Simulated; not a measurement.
`C[SiH2]BBr`, relaxed with RKS PBE-D4/def2-SVP from a rough embedded geometry. The force threshold is 0.03 eV/Å; the program also tests the step.

Charge 0, multiplicity 1.

Start:

```xyz
10

C    -1.125   -0.419   -0.693
Si   -0.181    0.655    0.400
B     1.640    0.030    0.435
Br    2.165   -1.771    1.037
H    -0.736   -0.418   -1.755
H    -2.226   -0.095   -0.774
H    -1.112   -1.474   -0.366
H    -0.704    0.607    1.734
H    -0.244    2.084   -0.107
H     2.524    0.802    0.090
```

Task: How much energy does the relaxation release, and in how many steps? (Best estimate.)

Result: The calculation gave: 36.56 kJ/mol, in 19 steps, 2 of them rejected.

Task: Which bonds change most? (Best estimate.)

Result: The calculation gave: Si2–B3 from 1.925 to 2.021 Å; C1–Si2 from 1.801 to 1.893 Å; Si2–H8 from 1.433 to 1.514 Å; B3–Br4 from 1.970 to 1.916 Å.

Task: Give the relaxed structure. (Estimate.)

Result: The calculation gave: 
```xyz
10

C    -1.243   -0.526   -0.646
Si   -0.156    0.708    0.291
B     1.748    0.085    0.552
Br    2.270   -1.681    0.024
H    -0.849   -0.694   -1.669
H    -2.285   -0.160   -0.731
H    -1.257   -1.504   -0.124
H    -0.725    0.974    1.669
H    -0.135    2.045   -0.416
H     2.632    0.754    1.051
```
